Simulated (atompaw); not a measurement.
## Pseudopotential generation for uranium: PAW (atompaw), PBE, scalar-relativistic.

uranium (U), PAW, made with atompaw 4.2.0.5 (PBE, scalar-relativistic). Core [Xe] 4f14 5d10 6s2, reference 5f3 6p6 6d1 7s1.5 7p0.5. Waves: 7s (bound): rc 3.00 bohr; 7s channel at 1.25 Ry: rc 3.00 bohr; 6p (bound): rc 1.95 bohr; 7p (bound): rc 3.00 bohr; 6d (bound): rc 3.00 bohr; 6d channel at 0.85 Ry: rc 3.00 bohr; 5f (bound): rc 3.00 bohr; 5f channel at 0.05 Ry: rc 3.00 bohr. Local part: vpsmatchnc scheme with l = 4 at -0.5 Ry, radius 2.95 bohr. Core correction: smooth core density matched at 1.55 bohr. Augmentation charge: gaussian compensation charge, radius 2.75 bohr; PAW radius 3.00 bohr; waves and projectors: custom rrkj gramschmidtortho.

All-electron outer shells of the reference configuration (PBE, scalar-relativistic, ld1.x):

```tsv
shell	level (eV)	outermost node (bohr)	outermost maximum (bohr)
5d	-99.69	0.43	0.80
6s	-48.58	0.78	1.35
6p	-23.96	0.89	1.61
7s	-4.68	1.75	3.46
5f	-4.05	0.44	1.05
6d	-2.88	1.07	2.38
7p	-1.49	2.21	4.91
```

Does this generation succeed?

No. atompaw 4.2.0.5 stopped with "atompaw: The overlap operator has at least one negative eigenvalue!": the overlap operator built from these waves and projectors is not positive definite.

Timing: the atompaw run behind this lasted 31 s of wall time on one thread (processor not recorded).
